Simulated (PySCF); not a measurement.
Spectra and structures to be paired. Method used: TDDFT PBE0/def2-SVPD, vertical, gas phase, core orbitals frozen in the response in PySCF 2.14.0, density-fitted response routines. Geometries: PBE0-D3(BJ)/def2-SVP; one conformer of each isolated species. Triplets are in the Tamm–Dancoff approximation. Relativistic effects are left out although some hold elements past zinc. Ions are computed without counter-ions or solvent.

A. `[B]Br` [singlet]
B. `[Si](C)([SiH3])([SiH3])C`
C. `C[As+](C)(C)C`
D. `S=C=CBr`
E. `C[S][Cu]<-[NH3]`

Lowest singlet levels (six at most, fewer where fewer were computed) with oscillator strengths:

1. 6.34 eV (f 0.139); 6.44 eV (f 0.001); 6.76 eV (f 0.041); 6.93 eV (f 0.003); 7.17 eV (f 0.007); 7.29 eV (f 0.148); T1 5.43 eV
2. 9.77 eV (f 0.211 summed over 3 states); 9.95 eV (f 0.000 summed over 3 states); 10.12 eV (f 0.000 summed over 2 states); 10.26 eV (f 0.000) [of 10 roots; the last level is left out, as the window may have cut its degenerate partner]; T1 9.12 eV
3. 3.15 eV (f 0.006); 4.04 eV (f 0.000); 4.08 eV (f 0.054); 4.65 eV (f 0.078); 4.87 eV (f 0.036); 4.95 eV (f 0.004); T1 3.05 eV
4. 4.00 eV (f 0.077 summed over 2 states); 6.06 eV (f 0.000); 6.19 eV (f 0.000 summed over 2 states); 6.77 eV (f 0.075); 7.14 eV (f 0.018); 7.81 eV (f 0.570); T1 1.88 eV
5. 1.92 eV (f 0.000); 4.39 eV (f 0.005); 4.60 eV (f 0.000); 5.30 eV (f 0.015); 5.38 eV (f 0.001); 6.17 eV (f 0.005); T1 1.53 eV

Problem. Which spectrum belongs to which structure?

Solution. 1 = B, 2 = C, 3 = E, 4 = A, 5 = D.
- A: S1 at 4.00 eV, HOMO→LUMO/LUMO+1 (99%); Löwdin shares by element: HOMO boron 76%, bromine 24%; LUMO (one of a set within 0.03 eV) boron 73%, bromine 27%; HOMO -7.40 and LUMO -2.19 eV; point group C∞v, 3 of its 8 listed states under f = 0.0005.
- B: S1 at 6.34 eV, HOMO→LUMO (95%); Löwdin shares by element: HOMO silicon 70%, hydrogen 5% or more (atoms not listed hold the other 26%); LUMO silicon 59%, hydrogen 8% or more (atoms not listed hold the other 33%); HOMO -7.47 and LUMO -0.13 eV.
- C: S1 at 9.77 eV, HOMO-2/HOMO-1/HOMO→LUMO (98%); Löwdin shares by element: HOMO (one of a set within 0.03 eV) carbon 49% or more, arsenic 21% (atoms not listed hold the other 31%); LUMO carbon 44% (atoms not listed hold the other 56%); HOMO -14.57 and LUMO -3.66 eV.
- D: S1 at 1.92 eV, HOMO→LUMO (99%); Löwdin shares by element: HOMO carbon 42%, sulfur 35%, bromine 22%; LUMO carbon 45%, sulfur 38%, bromine 15%; HOMO -6.67 and LUMO -3.09 eV; point group Cs, 2 of its 6 listed states under f = 0.0005.
- E: S1 at 3.15 eV, HOMO→LUMO (97%); for S1 the Löwdin share of copper is 12% in HOMO and 47% in LUMO; HOMO -5.00 and LUMO -0.91 eV.

A slash joins orbitals within 0.01 eV of each other, whose weights are summed (≥ marks a lower bound).

Timing: 5 timed runs behind this (TDDFT PBE0/def2-SVPD; inputs of 2 to 17 atoms) took 3 s to 1.9 min of wall time each (median 39 s), on one thread of various Arm Neoverse and Intel Xeon processors (where recorded). Some hosts were shared, so the times are rough.
